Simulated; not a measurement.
`OBC#CO` + `N[SiH3]` → `OBN[SiH3]` + `C#CO`  (ligand exchange at a B–C bond)

Computed with an electronic-structure code on PBE0-D4/def2-TZVP structures; ΔE is electronic, products minus reactants. CBS: MP2 limit from def2 TZ/QZ plus the TZ coupled-cluster correction, frozen cores. This one scheme is used for every species. One conformer a species, not always the lowest.

```tsv
species	CCSD(T)/CBS(def2) energy (Eh)
`OBC#CO`	-253.02894
`N[SiH3]`	-346.80422
`OBN[SiH3]`	-447.47166
`C#CO`	-152.38380
```

(1) Work out ΔE.

Largest T1 diagnostic among the species: 0.015.

Answers

(1) ΔE = (-447.47166) + (-152.38380) − (-253.02894) − (-346.80422) = -0.02230 Eh = -14.0 kcal/mol.

The D4 term adds −0.9 kcal/mol with B3LYP and −0.5 kcal/mol with PBE0; it sums over pairs of atoms, weighted by their polarisabilities, and B3LYP, whose exchange is more repulsive, gets the larger term. At CCSD(T), def2-SVP lies −2.2 kcal/mol from the extrapolated value and def2-TZVPP −0.0 kcal/mol. From r2SCAN to r2SCAN0 (25 % exact exchange), in def2-TZVPP and without D4, ΔE moves by −1.1 kcal/mol.

B3LYP here is the variant with VWN-RPA as its local correlation; programs differ in this.

Wall times of runs on species here (5 to 10 atoms): PBE0-D4/def2-TZVPP single point (4 runs), 0.45 to 2.8 s each; PBE0-D4/def2-TZVP vibrational analysis (4 runs), 10 s to 1.8 min each. They ran on 2 to 4 threads of various Arm Neoverse and Intel Xeon processors. The hosts were shared with other jobs. The program was a development build.
